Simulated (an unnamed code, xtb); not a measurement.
One start, two levels: C3H10Ge (intended: SMILES C[CH](C)[GeH3]), torsions set: H5-C1-C2-Ge4 = -60 deg, Ge4-C2-C3-H9 = 60 deg, C1-C2-Ge4-H12 = 60 deg.

```xyz
14

C     -1.0084    -1.1088    -0.2986
C      0.3117    -0.3592    -0.1247
C      0.5583     0.5962    -1.2914
Ge     0.2944     0.6361     1.5569
H     -1.1569    -1.8215     0.5405
H     -1.0152    -1.6724    -1.2562
H     -1.8554    -0.3902    -0.2983
H      1.1418    -1.0969    -0.0816
H      1.5358     1.1088    -1.1661
H      0.5617     0.0438    -2.2556
H     -0.2383     1.3696    -1.3231
H      0.1063    -0.3507     2.7371
H     -0.8739     1.6544     1.5402
H      1.6381     1.3910     1.7208
```
Charge 0, spin multiplicity 1.

With GFN2-xTB (xtb) the first stationary point (minimum) lies 12.97 kJ/mol below the start; the intended bonds are there; point group Cs.

**Question.** What does PBE0/def2-TZVP, restricted as run in the unnamed code give from the same start?

**Answer.** The same connectivity: the first stationary point (minimum) lies 5.67 kJ/mol below the start; the intended bonds are there; point group Cs.
Distances (Å): C1–C2 1.523, C1–H5 1.093, C1–H6 1.095, C1–H7 1.094, C2–C3 1.523, C2–Ge4 1.971, C2–H8 1.096, C3–H9 1.093, C3–H10 1.095, C3–H11 1.094, Ge4–H12 1.541, Ge4–H13 1.542, Ge4–H14 1.541; angles (°): C2–C1–H5 112.2, C2–C1–H6 110.8, C2–C1–H7 111.3, H5–C1–H6 107.6, H5–C1–H7 107.6, H6–C1–H7 107.2, C1–C2–C3 111.7, C1–C2–Ge4 110.9, C1–C2–H8 108.8, C3–C2–Ge4 110.9, C3–C2–H8 108.8, Ge4–C2–H8 105.5, C2–C3–H9 112.1, C2–C3–H10 110.8 (the first ones only). The multiplicity was held at 1; other spin states were not compared, and one may lie lower. Bonds are judged by distance (1.2 times the sum of covalent radii, 1.32 for bridging hydrogen, 1.5 where pieces are held stiffly; atoms across a flat four-ring of two O, N, S or halogen bridges, and doubly bridged s-block atoms, are not joined).
